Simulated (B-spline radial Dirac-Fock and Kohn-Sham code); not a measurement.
# How the binding energies of Rn²⁷⁺ add up

System: the Rn²⁷⁺ ion in the configuration [Kr] 4d10 4f13; nuclear rms radius 5.6915 fm (A = 222).

Model: Dirac-Fock energy differences between relaxed states, corrected for Breit and QED terms. Program: a radial B-spline solver. The model has no electron correlation. Energies are counted from the vacuum level.

All terms are in eV, carry their sign (relaxation lowers the binding energy) and add up to the binding energy; ⟨r⟩ is the mean radius of the orbital in the initial state.

```csv
subshell,−ε (Koopmans),relaxation,Gaunt,retardation,QED,binding energy,⟨r⟩ (bohr)
K,99861.1,-83.08,-419.29,39.78,-201.87,99196.7,0.015
L1,18966.2,-44.51,-49.43,3.73,-32.07,18843.9,0.062
L2,18248.9,-49.66,-83.98,8.46,-1.60,18122.1,0.051
L3,15492.1,-44.94,-55.07,12.60,-3.91,15400.8,0.060
M1,5287.4,-20.10,-9.82,0.74,-7.59,5250.7,0.162
M2,4964.4,-21.40,-16.67,1.45,-0.63,4927.1,0.153
M3,4331.7,-18.96,-10.62,2.55,-1.06,4303.6,0.170
M4,3814.2,-22.07,-7.70,0.78,0.50,3785.7,0.147
M5,3682.7,-21.23,-5.48,0.84,0.16,3657.0,0.152
N1,1841.7,-4.52,-2.54,0.22,-2.03,1832.8,0.353
N2,1698.1,-4.62,-4.16,0.38,-0.16,1689.5,0.352
N3,1532.6,-3.67,-2.54,0.66,-0.28,1526.8,0.384
N4,1299.7,-3.88,-1.58,0.17,0.11,1294.5,0.381
N5,1268.0,-3.58,-1.05,0.19,0.03,1263.6,0.391
"N6,7",961.2,-4.03,-0.16,0.01,0.07,957.1,0.384
```

For the deepest level, K (1s), the Breit terms make up -0.383 % of the binding energy, QED -0.204 % and orbital relaxation -0.084 %.

Spin-orbit splittings: 2p 2721.3 eV, 3p 623.5 eV, 3d 128.7 eV, 4p 162.7 eV, 4d 30.91 eV.

Going to the tabulated ground configuration of the next ion removes an electron from N6,7 (4f), computed at 957.1 eV. NIST lists 920 ± 50 eV as the ionisation energy of this species (theoretical), -37.08 eV from the computed value, within the stated uncertainty.
